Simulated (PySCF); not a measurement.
Cartesian coordinates (Å):
SMILES: B1C=Cc2ccccc21
```xyz
16

B      1.5179    -1.5083     0.0187
C      2.5473    -0.3354    -0.1158
C      1.8385     0.8183    -0.1549
C      0.3740     0.5926    -0.0597
C     -0.6510     1.5189    -0.0657
C     -1.9791     1.0552     0.0367
C     -2.2506    -0.3004     0.1418
C     -1.1952    -1.2360     0.1471
C      0.1138    -0.7972     0.0467
H      1.7405    -2.6930     0.0856
H      3.6373    -0.3582    -0.1723
H      2.2579     1.8268    -0.2441
H     -0.4466     2.5898    -0.1485
H     -2.8017     1.7747     0.0333
H     -3.2847    -0.6439     0.2209
H     -1.4184    -2.3037     0.2302
```
Charge 0, multiplicity 1.

**Question.** What total energy, hole reorganisation energy (four-point), HOMO–LUMO gap, adiabatic electron affinity (no zero-point term) and S1 oscillator strength does ωB97X-D3(BJ)/def2-TZVP // PBE0-D3(BJ)/def2-SVP in PySCF give?

**Answer.** 
The total energy is -334.1693 Ha, the hole reorganisation energy (four-point) is 0.351 eV and the HOMO–LUMO gap is 7.99 eV. The adiabatic electron affinity (no zero-point term) is 1.00 eV and the S1 oscillator strength comes out as 0.008.
